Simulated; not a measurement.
Values are calculated unless marked as measured or tabulated.
The mean radii <r> (bohr) of the occupied orbitals of an atom or ion are listed with their occupations. Code: a radial shooting solver on a logarithmic mesh with Libxc functionals. Model: Dirac Kohn-Sham, relativistic LDA (MacDonald-Vosko exchange, VWN5 correlation), spin-unpolarised, spherical densities, finite nucleus; Fermi nuclear charge, rms radius of each element as measured or else 0.836 A^(1/3) + 0.57 fm.

orbital  occ.      <r>
1s1/2       2  0.01247
2s1/2       2  0.05141
2p1/2       2  0.04122
2p3/2       4  0.05222
3s1/2       2   0.1340
3p1/2       2   0.1252
3p3/2       4   0.1448
3d3/2       4   0.1242
3d5/2       6   0.1299
4s1/2       2   0.2869
4p1/2       2   0.2835
4p3/2       4   0.3195
4d3/2       4   0.3117
4d5/2       6   0.3218
4f5/2       6   0.3010
4f7/2       8   0.3056
5s1/2       2   0.5425

Name the element and its charge. Open shells, if any, fill j = l - 1/2 first.

Answer. Z = 98, californium, charge +36: Cf36+ in [Kr] 4d10 4f14 5s2. The 1s radius gives Z: for a bare nucleus <r> = (2 gamma + 1)/(2Z) with gamma = sqrt(1 - (Z/c)^2), 0.01223 bohr for Z = 98, and screening makes it slightly larger (0.01247 here). The occupations add up to 62, and the charge is Z minus that.

The calculation behind this took 0.13 s on one thread (processor not recorded).
